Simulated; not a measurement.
def2 core potentials replace the inner electrons of In.

Species: In23N23H52 rod of 10 cages (charge 0, multiplicity 1).

All values below come from PBE-D3(BJ)/def2-SVP. No frequencies were computed at this level.

Input:
```yaml
crystal:
  periodic: [false, false, false]
  atoms:
    - { symbol: In, position_ang: [1.872508, -0.601625, -0.522988] }
    - { symbol: N, position_ang: [0.618261, -1.86389, 0.68812] }
    - { symbol: N, position_ang: [0.641464, 0.598969, -1.805659] }
    - { symbol: N, position_ang: [3.096868, 0.622992, 0.718809] }
    - { symbol: In, position_ang: [-0.59111, -3.11658, -0.538156] }
    - { symbol: In, position_ang: [-0.598791, -0.601855, -3.037387] }
    - { symbol: In, position_ang: [-0.634384, -0.626705, 1.9203] }
    - { symbol: In, position_ang: [-0.618621, 1.823925, -0.556067] }
    - { symbol: In, position_ang: [1.861846, 1.891203, -3.014801] }
    - { symbol: In, position_ang: [1.87967, 1.889651, 1.925755] }
    - { symbol: In, position_ang: [4.371965, 1.92536, -0.591036] }
    - { symbol: N, position_ang: [-1.861037, -1.866099, -1.775053] }
    - { symbol: N, position_ang: [-1.865269, 0.629645, 0.706075] }
    - { symbol: N, position_ang: [0.60446, 0.657297, 3.182428] }
    - { symbol: N, position_ang: [0.626715, 3.130272, 0.683463] }
    - { symbol: N, position_ang: [3.13689, 3.095532, -1.775218] }
    - { symbol: In, position_ang: [-3.080562, -0.581666, -0.545631] }
    - { symbol: In, position_ang: [1.876519, 4.371916, -0.536795] }
    - { symbol: N, position_ang: [-1.846832, -4.348202, 0.706996] }
    - { symbol: N, position_ang: [-1.849988, -1.855489, 3.13576] }
    - { symbol: N, position_ang: [3.084926, 3.157595, 3.212456] }
    - { symbol: N, position_ang: [5.580728, 3.107822, 0.708842] }
    - { symbol: In, position_ang: [-3.076721, -3.089085, -3.019368] }
    - { symbol: In, position_ang: [-3.133272, -3.108353, 1.916175] }
    - { symbol: In, position_ang: [4.402632, 4.344533, -3.045007] }
    - { symbol: In, position_ang: [4.406726, 4.357046, 1.919755] }
    - { symbol: N, position_ang: [-4.33986, -1.882698, 0.676611] }
    - { symbol: N, position_ang: [3.10927, 5.604066, 0.67915] }
    - { symbol: In, position_ang: [-3.107105, -5.583988, -0.548955] }
    - { symbol: In, position_ang: [6.856532, 4.330888, -0.509393] }
    - { symbol: N, position_ang: [-4.339242, -4.321666, -1.77464] }
    - { symbol: N, position_ang: [5.62837, 5.603031, -1.787832] }
    - { symbol: In, position_ang: [-5.631652, -3.126052, -0.573432] }
    - { symbol: In, position_ang: [4.339233, 6.87942, -0.549217] }
    - { symbol: N, position_ang: [-4.387447, -4.383495, 3.199968] }
    - { symbol: N, position_ang: [5.611368, 5.614603, 3.195367] }
    - { symbol: N, position_ang: [-4.33315, -6.843497, 0.739716] }
    - { symbol: N, position_ang: [8.065198, 5.602642, 0.71047] }
    - { symbol: In, position_ang: [-5.581443, -5.61247, -3.083087] }
    - { symbol: In, position_ang: [-5.59588, -5.590037, 1.923289] }
    - { symbol: In, position_ang: [6.869187, 6.890171, 1.929228] }
    - { symbol: N, position_ang: [-6.832154, -4.325716, 0.681872] }
    - { symbol: N, position_ang: [5.640087, 8.1089, 0.706245] }
    - { symbol: In, position_ang: [-5.613748, -8.072392, -0.526402] }
    - { symbol: N, position_ang: [-6.846604, -6.842432, -1.77649] }
    - { symbol: In, position_ang: [-8.07508, -5.575484, -0.555379] }
    - { symbol: H, position_ang: [2.916847, -1.635908, -1.557797] }
    - { symbol: H, position_ang: [1.256216, -2.465441, 1.317773] }
    - { symbol: H, position_ang: [3.724166, 0.041232, 1.274394] }
    - { symbol: H, position_ang: [0.399872, -4.127472, -1.553979] }
    - { symbol: H, position_ang: [0.425043, -1.649781, -4.080688] }
    - { symbol: H, position_ang: [-1.650093, 0.396858, -4.024978] }
    - { symbol: H, position_ang: [-1.631521, 2.897055, -1.567145] }
    - { symbol: H, position_ang: [2.891057, 0.85673, -4.050917] }
    - { symbol: H, position_ang: [0.863193, 2.899751, -4.076406] }
    - { symbol: H, position_ang: [5.386384, 0.866259, -1.561643] }
    - { symbol: H, position_ang: [-2.437296, 1.26946, 1.294508] }
    - { symbol: H, position_ang: [0.020341, 1.222224, 3.77305] }
    - { symbol: H, position_ang: [1.219125, 0.005331, 3.813706] }
    - { symbol: H, position_ang: [0.024201, 3.75029, 1.33759] }
    - { symbol: H, position_ang: [-4.120191, 0.380264, -1.571749] }
    - { symbol: H, position_ang: [0.851281, 5.362175, -1.576769] }
    - { symbol: H, position_ang: [-1.238585, -5.024686, 1.304267] }
    - { symbol: H, position_ang: [-2.480123, -1.264926, 3.800322] }
    - { symbol: H, position_ang: [-1.243309, -2.435703, 3.790091] }
    - { symbol: H, position_ang: [2.526873, 3.710695, 3.80379] }
    - { symbol: H, position_ang: [3.724972, 2.48747, 3.788764] }
    - { symbol: H, position_ang: [6.199793, 2.516311, 1.297808] }
    - { symbol: H, position_ang: [-2.054089, -4.087374, -4.041807] }
    - { symbol: H, position_ang: [-4.123785, -2.112254, -4.049356] }
    - { symbol: H, position_ang: [5.383384, 3.329322, -4.061423] }
    - { symbol: H, position_ang: [3.317943, 5.400658, -4.059869] }
    - { symbol: H, position_ang: [-4.964539, -1.235592, 1.281476] }
    - { symbol: H, position_ang: [2.522826, 6.196511, 1.301061] }
    - { symbol: H, position_ang: [-2.07572, -6.611539, -1.58797] }
    - { symbol: H, position_ang: [7.843165, 3.325575, -1.562925] }
    - { symbol: H, position_ang: [6.237748, 6.235179, -2.438616] }
    - { symbol: H, position_ang: [-6.641744, -2.061569, -1.6237] }
    - { symbol: H, position_ang: [3.356014, 7.864529, -1.572323] }
    - { symbol: H, position_ang: [-4.944838, -3.740396, 3.798642] }
    - { symbol: H, position_ang: [-3.776036, -4.957854, 3.821941] }
    - { symbol: H, position_ang: [5.008051, 6.238595, 3.783203] }
    - { symbol: H, position_ang: [6.216394, 4.992663, 3.797366] }
    - { symbol: H, position_ang: [-3.710537, -7.452513, 1.31165] }
    - { symbol: H, position_ang: [8.748725, 4.99784, 1.31439] }
    - { symbol: H, position_ang: [8.699287, 6.253941, 0.107285] }
    - { symbol: H, position_ang: [-4.561932, -6.638045, -4.078204] }
    - { symbol: H, position_ang: [-6.590856, -4.5422, -4.078086] }
    - { symbol: H, position_ang: [-6.602929, -6.594639, 2.949769] }
    - { symbol: H, position_ang: [7.906435, 7.895897, 2.961829] }
    - { symbol: H, position_ang: [-7.408511, -3.760233, 1.304174] }
    - { symbol: H, position_ang: [5.01389, 8.691286, 1.314432] }
    - { symbol: H, position_ang: [6.214011, 8.710151, 0.088576] }
    - { symbol: H, position_ang: [-4.591243, -9.089839, -1.540438] }
    - { symbol: H, position_ang: [-6.652563, -9.04094, 0.446939] }
    - { symbol: H, position_ang: [-7.412658, -7.419672, -2.399513] }
    - { symbol: H, position_ang: [-9.117193, -4.55308, -1.591034] }
    - { symbol: H, position_ang: [-9.131991, -6.594156, 0.471738] }
basis:
  gaussian: { orbitals: def2-svp }
hamiltonian:
  xc: pbe
  dispersion: d3bj
relax:
  max_steps: 150
  f_tol: 0.02
scf:
  lower_state_search: "off"
```

Output:

```
[...]
relax step   8: F+E_penalty+E_count = -154069.48276686 eV  Δ(F+E_penalty+E_count) = -4.574e-3 eV  max|allowed force component| = 1.598e-2 eV/Å  Δτ_max = 0.0403 Å  (23 SCF iters, accepted)
these checks for a lower state are left out or cut short: stability, starts, cluster_reference, orbital_swaps, neighbouring_geometries, increment
14240 factors; their error is unknown
mean field evaluation 96: about -154063.4684 eV, gradient 4.9e-1 eV
mean field -154063.46897875 eV, -5661.7280569990 hartree, gradient 3.1e-6 eV, S^2 0.000000; 0 other end points of the search recorded, 0 dependent functions left out
reference -154063.46919262 eV, -5661.7280648586 hartree; 348, 348 occupied and 832, 832 virtual orbitals, 14240 factors
relax step   9: F+E_penalty+E_count = -154069.48556014 eV  Δ(F+E_penalty+E_count) = -2.793e-3 eV  max|allowed force component| = 3.579e-2 eV/Å  Δτ_max = 0.0550 Å  (23 SCF iters, accepted)
these checks for a lower state are left out or cut short: stability, starts, cluster_reference, orbital_swaps, neighbouring_geometries, increment
14240 factors; their error is unknown
mean field -154063.47347496 eV, -5661.7282222318 hartree, gradient 2.9e-6 eV, S^2 0.000000; 0 other end points of the search recorded, 0 dependent functions left out
reference -154063.47368881 eV, -5661.7282300905 hartree; 348, 348 occupied and 832, 832 virtual orbitals, 14240 factors
relax step  10: F+E_penalty+E_count = -154069.48766767 eV  Δ(F+E_penalty+E_count) = -2.108e-3 eV  max|allowed force component| = 4.253e-2 eV/Å  Δτ_max = 0.0659 Å  (22 SCF iters, accepted)
these checks for a lower state are left out or cut short: stability, starts, cluster_reference, orbital_swaps, neighbouring_geometries, increment
14240 factors; their error is unknown
mean field -154063.47535275 eV, -5661.7282912392 hartree, gradient 3.2e-6 eV, S^2 0.000000; 0 other end points of the search recorded, 0 dependent functions left out
reference -154063.47556647 eV, -5661.7282990935 hartree; 348, 348 occupied and 832, 832 virtual orbitals, 14240 factors
relax step  11: F+E_penalty+E_count = -154069.48871215 eV  Δ(F+E_penalty+E_count) = -1.044e-3 eV  max|allowed force component| = 2.947e-2 eV/Å  Δτ_max = 0.0820 Å  (22 SCF iters, accepted)
these checks for a lower state are left out or cut short: stability, starts, cluster_reference, orbital_swaps, neighbouring_geometries, increment
14240 factors; their error is unknown
mean field -154063.47368441 eV, -5661.7282299290 hartree, gradient 3.1e-6 eV, S^2 0.000000; 0 other end points of the search recorded, 0 dependent functions left out
reference -154063.47389808 eV, -5661.7282377813 hartree; 348, 348 occupied and 832, 832 virtual orbitals, 14240 factors
relax step  12: F+E_penalty+E_count = -154069.48971316 eV  Δ(F+E_penalty+E_count) = -1.001e-3 eV  max|allowed force component| = 2.144e-2 eV/Å  Δτ_max = 0.0171 Å  (24 SCF iters, accepted)
these checks for a lower state are left out or cut short: stability, starts, cluster_reference, orbital_swaps, neighbouring_geometries, increment
14240 factors; their error is unknown
mean field evaluation 128: about -154063.4725 eV, gradient 3.1e-6 eV
mean field -154063.47247741 eV, -5661.7281855724 hartree, gradient 3.1e-6 eV, S^2 0.000000; 0 other end points of the search recorded, 0 dependent functions left out
reference -154063.47269111 eV, -5661.7281934258 hartree; 348, 348 occupied and 832, 832 virtual orbitals, 14240 factors
relax step  13: F+E_penalty+E_count = -154069.49033916 eV  Δ(F+E_penalty+E_count) = -6.260e-4 eV  max|allowed force component| = 7.905e-3 eV/Å  Δτ_max = 0.0146 Å  (24 SCF iters, accepted)
Total energy: -154069.49055286 eV, -5661.9493457663 hartree
Atom 0 at     1.925895    -0.734684    -0.838910 Å, force     0.005007     0.002021     0.000668 eV/Å
Atom 1 at     0.628247    -1.861833     0.560490 Å, force     0.001425    -0.000589     0.000338 eV/Å
Atom 2 at     0.662704     0.659964    -1.828838 Å, force    -0.004198    -0.004348     0.000385 eV/Å
Atom 3 at     3.164629     0.666125     0.558133 Å, force    -0.001738    -0.004241     0.001179 eV/Å
Atom 4 at    -0.620815    -3.272201    -0.812570 Å, force    -0.000288     0.000464     0.002356 eV/Å
Atom 5 at    -0.667300    -0.670785    -3.228837 Å, force     0.004182     0.003793    -0.001670 eV/Å
Atom 6 at    -0.693654    -0.687682     1.693789 Å, force    -0.001522    -0.002513    -0.001372 eV/Å
Atom 7 at    -0.732177     1.926685    -0.843709 Å, force     0.004185     0.003335     0.001712 eV/Å
Atom 8 at     1.878271     1.870281    -3.231830 Å, force     0.005278     0.005654     0.000953 eV/Å
Atom 9 at     1.839693     1.840416     1.688469 Å, force    -0.001119     0.004781    -0.000638 eV/Å
Atom 10 at     4.466143     1.806345    -0.819506 Å, force     0.004248     0.006594     0.002457 eV/Å
Atom 11 at    -1.879678    -1.881817    -1.817460 Å, force    -0.003327    -0.003822     0.000192 eV/Å
Atom 12 at    -1.864326     0.632336     0.554691 Å, force    -0.001073     0.000544     0.001044 eV/Å
Atom 13 at     0.611734     0.622034     3.062093 Å, force     0.000843     0.000592     0.001549 eV/Å
Atom 14 at     0.667844     3.164997     0.554738 Å, force    -0.003327    -0.002564    -0.001184 eV/Å
Atom 15 at     3.201622     3.196796    -1.812158 Å, force    -0.003619    -0.004907    -0.000777 eV/Å
Atom 16 at    -3.271373    -0.619603    -0.818747 Å, force    -0.000965     0.000464     0.001588 eV/Å
Atom 17 at     1.810600     4.463611    -0.823432 Å, force     0.003280     0.007047     0.002358 eV/Å
Atom 18 at    -1.910127    -4.377598     0.602711 Å, force     0.001966     0.002915     0.000399 eV/Å
Atom 19 at    -1.895253    -1.888921     3.094087 Å, force     0.004506     0.003783     0.000723 eV/Å
Atom 20 at     3.130157     3.130533     3.077455 Å, force     0.001029    -0.002279     0.000953 eV/Å
Atom 21 at     5.690449     3.199874     0.608574 Å, force    -0.004172    -0.007905    -0.001088 eV/Å
Atom 22 at    -3.206053    -3.214938    -3.192780 Å, force     0.001622     0.000906    -0.000106 eV/Å
Atom 23 at    -3.231086    -3.224901     1.764339 Å, force    -0.003778    -0.002763    -0.004106 eV/Å
Atom 24 at     4.413592     4.407225    -3.193893 Å, force     0.002242     0.002722     0.000675 eV/Å
Atom 25 at     4.390573     4.390271     1.767833 Å, force     0.001526     0.002441     0.000888 eV/Å
Atom 26 at    -4.379827    -1.905321     0.597129 Å, force     0.002089     0.001457     0.000223 eV/Å
Atom 27 at     3.202545     5.689034     0.604863 Å, force    -0.006723    -0.003063    -0.001990 eV/Å
Atom 28 at    -3.196906    -5.806032    -0.708063 Å, force    -0.001215    -0.001758     0.000154 eV/Å
Atom 29 at     7.036381     4.353811    -0.663174 Å, force     0.005239     0.002983    -0.001421 eV/Å
Atom 30 at    -4.421466    -4.423743    -1.781532 Å, force    -0.003949    -0.004086    -0.001260 eV/Å
Atom 31 at     5.696624     5.690747    -1.658369 Å, force    -0.000339    -0.000102    -0.002562 eV/Å
Atom 32 at    -5.804889    -3.194117    -0.715678 Å, force     0.000199    -0.000930     0.000574 eV/Å
Atom 33 at     4.359296     7.032849    -0.666803 Å, force     0.002192     0.000719    -0.000345 eV/Å
Atom 34 at    -4.387269    -4.374839     3.196039 Å, force    -0.000662     0.001415     0.000088 eV/Å
Atom 35 at     5.614193     5.618685     3.216266 Å, force     0.001637     0.000751     0.003887 eV/Å
Atom 36 at    -4.473275    -6.843509     0.745599 Å, force     0.003625     0.004994     0.000181 eV/Å
Atom 37 at     8.108805     5.712988     0.901142 Å, force    -0.001505     0.002258    -0.000777 eV/Å
Atom 38 at    -5.721704    -5.729150    -3.123201 Å, force     0.002634     0.001773    -0.003495 eV/Å
Atom 39 at    -5.841726    -5.829853     2.045081 Å, force     0.002484    -0.000538     0.002661 eV/Å
Atom 40 at     7.044813     7.043680     2.271525 Å, force    -0.001093    -0.001606    -0.002378 eV/Å
Atom 41 at    -6.849122    -4.463544     0.738773 Å, force     0.002768     0.002139    -0.000044 eV/Å
Atom 42 at     5.718413     8.106717     0.896542 Å, force     0.002729     0.000029    -0.000831 eV/Å
Atom 43 at    -5.736231    -8.352402    -0.437094 Å, force    -0.004109    -0.006291    -0.002588 eV/Å
Atom 44 at    -6.891333    -6.888786    -1.609226 Å, force    -0.001126     0.001072     0.002158 eV/Å
Atom 45 at    -8.356697    -5.725587    -0.447067 Å, force    -0.004333    -0.004440    -0.001643 eV/Å
Atom 46 at     3.163536    -1.732450    -1.530262 Å, force    -0.001152     0.000210    -0.000643 eV/Å
Atom 47 at     1.210744    -2.477616     1.153067 Å, force     0.000896    -0.000775     0.000740 eV/Å
Atom 48 at     3.744205     0.048083     1.151318 Å, force     0.000660    -0.000981     0.000291 eV/Å
Atom 49 at     0.608741    -4.281548    -1.505087 Å, force     0.000317    -0.000371    -0.001541 eV/Å
Atom 50 at     0.548905    -1.696919    -3.953167 Å, force    -0.001346    -0.000862    -0.000486 eV/Å
Atom 51 at    -1.693783     0.545357    -3.952930 Å, force    -0.000797    -0.001048    -0.000505 eV/Å
Atom 52 at    -1.726286     3.164808    -1.539070 Å, force    -0.000826     0.000235    -0.001137 eV/Å
Atom 53 at     3.112605     0.858453    -3.944136 Å, force    -0.000229    -0.001686    -0.000787 eV/Å
Atom 54 at     0.870427     3.102743    -3.952792 Å, force    -0.001584    -0.000530    -0.000834 eV/Å
Atom 55 at     5.735973     0.848174    -1.507723 Å, force     0.001533    -0.003073    -0.002323 eV/Å
Atom 56 at    -2.481540     1.216101     1.144519 Å, force    -0.000728     0.001288     0.000497 eV/Å
Atom 57 at     0.024006     1.204396     3.677414 Å, force     0.000214    -0.000495     0.000708 eV/Å
Atom 58 at     1.188310     0.037691     3.685999 Å, force    -0.000427    -0.000830     0.000041 eV/Å
Atom 59 at     0.049501     3.745995     1.146191 Å, force    -0.000892     0.000517     0.001302 eV/Å
Atom 60 at    -4.278489     0.608116    -1.518158 Å, force     0.000225    -0.001176    -0.000286 eV/Å
Atom 61 at     0.854072     5.732854    -1.515897 Å, force    -0.000991    -0.001216    -0.000687 eV/Å
Atom 62 at    -1.325868    -4.999166     1.187028 Å, force    -0.000393    -0.000468    -0.000745 eV/Å
Atom 63 at    -2.476779    -1.306249     3.714690 Å, force    -0.000274    -0.000343    -0.000494 eV/Å
Atom 64 at    -1.311826    -2.471709     3.712817 Å, force    -0.000342     0.000667     0.000240 eV/Å
Atom 65 at     2.538275     3.701469     3.699810 Å, force    -0.000890    -0.000469     0.000991 eV/Å
Atom 66 at     3.701919     2.537355     3.697864 Å, force    -0.001365     0.000029     0.001739 eV/Å
Atom 67 at     6.251208     2.566274     1.202975 Å, force     0.000151    -0.000434     0.000130 eV/Å
Atom 68 at    -2.008649    -4.258867    -3.928616 Å, force    -0.001581    -0.001110     0.000626 eV/Å
Atom 69 at    -4.245507    -2.023687    -3.944180 Å, force    -0.000850    -0.001135     0.000933 eV/Å
Atom 70 at     5.706499     3.453773    -3.876215 Å, force    -0.000552    -0.000727    -0.000539 eV/Å
Atom 71 at     3.461582     5.701375    -3.876142 Å, force    -0.000967    -0.001238    -0.000654 eV/Å
Atom 72 at    -5.003009    -1.319971     1.178643 Å, force    -0.000139    -0.000837    -0.001014 eV/Å
Atom 73 at     2.568376     6.250959     1.197530 Å, force    -0.000878     0.000376     0.000590 eV/Å
Atom 74 at    -1.986007    -6.844907    -1.403354 Å, force    -0.002097     0.002824     0.000700 eV/Å
Atom 75 at     8.377296     3.561212    -1.414195 Å, force    -0.000573    -0.001423     0.000775 eV/Å
Atom 76 at     6.254176     6.247272    -2.329328 Å, force     0.001030    -0.000007     0.000145 eV/Å
Atom 77 at    -6.838485    -1.983696    -1.419231 Å, force     0.001304    -0.000627    -0.000170 eV/Å
Atom 78 at     3.568450     8.373203    -1.420026 Å, force    -0.002676     0.001984    -0.000533 eV/Å
Atom 79 at    -4.958154    -3.781954     3.816277 Å, force     0.000127    -0.000762     0.000062 eV/Å
Atom 80 at    -3.797811    -4.944438     3.820681 Å, force    -0.000304    -0.000453    -0.000432 eV/Å
Atom 81 at     4.985845     6.146272     3.842476 Å, force     0.001868     0.000489    -0.000401 eV/Å
Atom 82 at     6.138574     4.993435     3.848212 Å, force    -0.000356     0.000284     0.000080 eV/Å
Atom 83 at    -3.866015    -7.459780     1.312248 Å, force    -0.000406     0.001656    -0.000420 eV/Å
Atom 84 at     8.740161     5.098574     1.439997 Å, force     0.000749    -0.000573     0.000067 eV/Å
Atom 85 at     8.759263     6.286817     0.339695 Å, force     0.000441    -0.002776     0.000869 eV/Å
Atom 86 at    -4.619653    -6.849199    -3.904022 Å, force    -0.001445     0.001094     0.000137 eV/Å
Atom 87 at    -6.835420    -4.631966    -3.919249 Å, force     0.000335    -0.000540     0.000164 eV/Å
Atom 88 at    -6.603221    -6.586956     3.415039 Å, force    -0.000261     0.000564    -0.000518 eV/Å
Atom 89 at     7.952994     7.950182     3.437993 Å, force    -0.000075     0.001189     0.000508 eV/Å
Atom 90 at    -7.465891    -3.853520     1.301878 Å, force     0.001224    -0.000165    -0.000802 eV/Å
Atom 91 at     5.105040     8.741897     1.432104 Å, force    -0.000054    -0.000202     0.000303 eV/Å
Atom 92 at     6.294746     8.753352     0.333285 Å, force    -0.002315     0.001495     0.000559 eV/Å
Atom 93 at    -4.599010    -9.232981    -1.437914 Å, force     0.000084     0.001542     0.000613 eV/Å
Atom 94 at    -6.744969    -9.078407     0.811257 Å, force     0.000723     0.001246    -0.000675 eV/Å
Atom 95 at    -7.483780    -7.481596    -2.219819 Å, force     0.000796    -0.000035     0.002820 eV/Å
Atom 96 at    -9.228040    -4.587975    -1.455622 Å, force     0.001619    -0.000316     0.001027 eV/Å
Atom 97 at    -9.091751    -6.728345     0.800701 Å, force     0.000717     0.001091    -0.001101 eV/Å
Dipole moment:     7.212313     7.222894     6.877841 e Å
Checks for a lower state left out: stability, starts, cluster_reference, orbital_swaps, neighbouring_geometries, increment
```

Cost: very roughly 110 core-minutes.
